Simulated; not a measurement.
Values are calculated unless marked as measured or tabulated.
Cf III, 96 electrons, occupied as [Rn] 5f8 7p2 (not the ground configuration).

Level of theory: scalar-relativistic Kohn-Sham, r2SCAN, spin-unpolarised, spherical densities, finite nucleus; meta-GGA in the generalised Kohn-Sham scheme; Fermi nuclear charge, rms radius 5.84 fm (estimated from 0.836 A^(1/3) + 0.57 fm) (a radial shooting solver on a logarithmic mesh with Libxc functionals).

Energy parts (hartree):
part                       energy
total                 -32915.1301
kinetic                39791.8547
electron-nucleus      -84210.0886
Hartree                12031.8273
exchange-correlation    -528.7235

Orbitals (lengths in bohr, moments of r in powers of bohr; r(90%) holds 90 % of the orbital's charge):
| orbital | occ. | eigenvalue (hartree) | r(90%) | <r> |
|---|---|---|---|---|
| 1s | 2 | -4985.572 | 0.0231 | 0.01240 |
| 2s | 2 | -957.8993 | 0.0815 | 0.05198 |
| 2p | 6 | -777.1923 | 0.0809 | 0.04935 |
| 3s | 2 | -248.1727 | 0.197 | 0.1342 |
| 3p | 6 | -198.5922 | 0.210 | 0.1400 |
| 3d | 10 | -159.5454 | 0.198 | 0.1279 |
| 4s | 2 | -66.70721 | 0.412 | 0.2888 |
| 4p | 6 | -50.50566 | 0.452 | 0.3136 |
| 4d | 10 | -35.55836 | 0.479 | 0.3245 |
| 4f | 14 | -20.27654 | 0.485 | 0.3157 |
| 5s | 2 | -16.14199 | 0.832 | 0.5908 |
| 5p | 6 | -11.00148 | 0.946 | 0.6669 |
| 5d | 10 | -5.91219 | 1.12 | 0.7699 |
| 6s | 2 | -3.16288 | 1.81 | 1.277 |
| 6p | 6 | -1.88332 | 2.22 | 1.557 |
| 5f | 8 | -1.23804 | 1.70 | 1.084 |
| 7p | 2 | -0.50487 | 5.44 | 3.881 |

The highest occupied level is 7p at -13.738 eV. Summed over all electrons, <r^2> = 78.98 bohr^2, which gives a Langevin (diamagnetic) susceptibility term of -62.6 x 10^-6 cm^3/mol.

Time and hardware: the calculation behind this took 0.15 s (wall time) on one thread (processor not recorded).
